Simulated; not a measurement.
Reactions of CH6F2GeSi, SMILES `F[SiH](F)[CH2][GeH3]`.

Isolated molecules relaxed with PBE0-D4/def2-TZVP; ΔE leaves out vibrations. CBS: MP2 limit from def2 TZ/QZ plus the TZ coupled-cluster correction, frozen cores. This one scheme is used for every species. DFT in def2-TZVPP. B3LYP here is the variant with VWN-RPA as its local correlation; programs differ in this. Elements past krypton have def2 core potentials. For Br, Ge, Te outer-core shells are correlated without core-valence functions, which leaves a few kJ/mol of doubt a bond. Scalar relativity is left out up to krypton. Each species was taken in one conformer, which may not be the lowest.

```csv
reaction,CCSD(T)/CBS(def2) (kcal/mol)
`F[SiH](F)[CH2][GeH3]` + silicon tetrafluoride → `F[SiH](F)[Si](F)(F)F` + `F[CH2][GeH3]`,75.5
`F[SiH](F)[CH2][GeH3]` + `[SiH3]SS` → `F[SiH](F)S` + `[SiH3]S[CH2][GeH3]`,?
`F[SiH](F)[CH2][GeH3]` + HBr → `F[SiH](F)Br` + `[CH3][GeH3]`,-19.0
`F[SiH](F)[CH2][GeH3]` + CH₃OH → `OC[CH2][GeH3]` + `F[SiH2]F`,12.5
`F[SiH](F)[CH2][GeH3]` + `O=C([SiH3])S[SiH3]` → `O=C([SiH3])[SiH](F)F` + `[SiH3]S[CH2][GeH3]`,28.0
`F[SiH](F)[CH2][GeH3]` + NH₃ → `N[CH2][GeH3]` + `F[SiH2]F`,27.4
`F[SiH](F)[CH2][GeH3]` + `F[SiH](F)S` → `F[SiH](F)[S][GeH3]` + `C[SiH](F)F`,-14.8
`F[SiH](F)[CH2][GeH3]` + `C=C=N` → `C=C=N[SiH](F)F` + `[CH3][GeH3]`,?
`F[SiH](F)[CH2][GeH3]` + `BOCN` → `BOC[SiH](F)F` + `N[CH2][GeH3]`,?
`F[SiH](F)[CH2][GeH3]` + H₂Te → `[GeH3][TeH]` + `C[SiH](F)F`,-17.6
```

Task: Fill in the missing values. (Estimate.)

Result: Computed: `F[SiH](F)[CH2][GeH3]` + `[SiH3]SS` → `F[SiH](F)S` + `[SiH3]S[CH2][GeH3]`: -7.0 kcal/mol; `F[SiH](F)[CH2][GeH3]` + `C=C=N` → `C=C=N[SiH](F)F` + `[CH3][GeH3]`: -14.3 kcal/mol; `F[SiH](F)[CH2][GeH3]` + `BOCN` → `BOC[SiH](F)F` + `N[CH2][GeH3]`: +20.2 kcal/mol.

Largest T1 diagnostic: 0.017, for `O=C([SiH3])S[SiH3]`.

Wall-clock times of runs on species here (2 to 12 atoms): PBE0-D4/def2-TZVPP single point (25 runs), 0.25 to 6.5 s each; PBE0-D4/def2-TZVP vibrational analysis (19 runs), 1.5 s to 3.5 min each. They ran on 2 to 4 threads of various AMD EPYC, Arm Neoverse and Intel Xeon processors (where recorded). Some hosts were shared with other jobs. The program was a development build.
